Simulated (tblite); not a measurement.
Computed with GFN2-xTB (tblite): harmonic, unscaled wavenumbers at the GFN2-xTB geometry, gas phase. This tight-binding method is rough: wavenumbers can miss measured ones by several per cent, in bad cases by 10 to 20. Modes of hydrogen on silicon can be 10 to 20 % off. One conformer each. Thermal functions are those of the rigid rotor and harmonic oscillator, without mixing of conformers.

Question: Order these by their zero-point energy, highest first (kJ/mol).
A. `FC[C@@H]1C=COCC1`
B. `[C@@](CO)(CC)(C#C)F`
C. `O[SiH]1CCC1`
D. `C#Cc1pc(C#N)cs1`
E. `FC(F)(F)SC[SiH3]`
F. `C=C[C@@H]1C[C@@H](CF)O1`

Answer: A (365.7), F (359.1), B (353.4), C (272.2), E (171.0), D (149.5).

```json
{"SMILES": "FC[C@@H]1C=COCC1", "atoms": "17", "mass (u)": "116.06", "symmetry number": "1", "modes under 300 cm⁻¹": "4", "ZPE (kJ/mol)": "365.7", "S translation (J/(mol K))": "168.1", "S rotation": "118.3", "S vibration": "72.0", "S": "358.4", "Cp": "125.0"}
{"SMILES": "C=C[C@@H]1C[C@@H](CF)O1", "atoms": "17", "mass (u)": "116.06", "symmetry number": "1", "modes under 300 cm⁻¹": "6", "ZPE (kJ/mol)": "359.1", "S translation (J/(mol K))": "168.1", "S rotation": "118.6", "S vibration": "99.5", "S": "386.2", "Cp": "131.6"}
{"SMILES": "C#C[C@](F)(CC)CO", "atoms": "17", "mass (u)": "116.06", "symmetry number": "1", "modes under 300 cm⁻¹": "7", "ZPE (kJ/mol)": "353.4", "S translation (J/(mol K))": "168.1", "S rotation": "119.0", "S vibration": "108.2", "S": "395.4", "Cp": "152.0"}
{"SMILES": "O[SiH]1CCC1", "atoms": "13", "mass (u)": "88.03", "symmetry number": "1", "modes under 300 cm⁻¹": "4", "ZPE (kJ/mol)": "272.2", "S translation (J/(mol K))": "164.7", "S rotation": "109.1", "S vibration": "56.5", "S": "330.4", "Cp": "108.0"}
{"SMILES": "FC(F)(F)SC[SiH3]", "atoms": "12", "mass (u)": "145.98", "symmetry number": "1", "modes under 300 cm⁻¹": "6", "ZPE (kJ/mol)": "171.0", "S translation (J/(mol K))": "171.0", "S rotation": "120.5", "S vibration": "104.9", "S": "396.4", "Cp": "143.1"}
{"SMILES": "C#Cc1pc(C#N)cs1", "atoms": "11", "mass (u)": "150.96", "symmetry number": "1", "modes under 300 cm⁻¹": "5", "ZPE (kJ/mol)": "149.5", "S translation (J/(mol K))": "171.4", "S rotation": "124.5", "S vibration": "94.2", "S": "390.1", "Cp": "139.8"}
```

Entropies and Cp are for 298.15 K and 1 bar.

Run times: of two of the runs behind this (GFN2-xTB harmonic vibrations; inputs of 12 to 17 atoms), the shorter took 0.79 s of wall time and the longer 1.4 s, on one thread of Arm Neoverse N1 or Intel Xeon at 2.5 GHz. The hosts were shared with other jobs.
